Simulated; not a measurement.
Results of a calculation; reference values are marked as such.
Sr V, 34 electrons, occupied as [Ar] 3d10 4p4 5s2 (not the ground configuration). Code: a radial shooting solver on a logarithmic mesh with Libxc functionals. Model: scalar-relativistic Kohn-Sham, OLYP, spin-polarised, spherical densities, finite nucleus; open shells are filled with parallel spins first (spin-orbit coupling, left out, can overturn this in heavy ions); Fermi nuclear charge, rms radius 4.224 fm.

Local quantities along the radius. ELF = 1/(1 + alpha^2) is the electron localisation function; alpha = (tau - tau_W)/tau_unif compares the Pauli kinetic energy density with that of the uniform gas (summed over spins). tau is taken from the large components.

```
   r/bohr * ELF (the largest magnitude, 1, reaches the edge; | marks zero)
  0.00303 |                                                      *
   0.0035 |                                                      *
 0.004009 |                                                      *
 0.004593 |                                                      *
 0.005305 |                                                      *
 0.006078 |                                                      *
 0.007019 |                                                      *
 0.008042 |                                                      *
 0.009213 |                                                      *
  0.01064 |                                                      *
  0.01219 |                                                      *
  0.01397 |                                                      *
  0.01613 |                                                      *
  0.01848 |                                                     *
  0.02134 |                                                     *
  0.02445 |                                                    *
  0.02801 |                                                  *
  0.03235 |                                              *
  0.03706 |                                       *
   0.0428 |                             *
  0.04904 |                     *
  0.05618 |                *
  0.06489 |                *
  0.07434 |                    *
  0.08517 |                            *
  0.09836 |                                   *
   0.1127 |                                        *
   0.1301 |                                          *
   0.1491 |                                        *
   0.1708 |                                  *
   0.1973 |                       *
    0.226 |               *
    0.259 |              *
   0.2991 |                      *
   0.3426 |                                *
   0.3957 |                                       *
   0.4533 |                                          *
   0.5194 |                                         *
   0.5998 |                                     *
   0.6872 |                           *
   0.7936 |               *
   0.9093 |         *
    1.042 |            *
    1.203 |                    *
    1.378 |                      *
    1.579 |              *
    1.824 |       *
    2.089 |      *
    2.413 |                *
    2.765 |                                    *
    3.167 |                                                 *
    3.658 |                                                     *
    4.191 |                                                      *
    4.801 |                                                      *
    5.545 |                                                      *
    6.353 |                                                      *
    7.337 |                                                      *
```

On this mesh the ELF has minima near r = 0.065, 0.26, 0.91, 2.1 bohr, which separate the shells, and maxima near 0.13 (0.78), 0.45 (0.78), 1.4 (0.41).

Time and hardware: the run behind this took 0.2 s of wall time on one thread (processor not recorded).
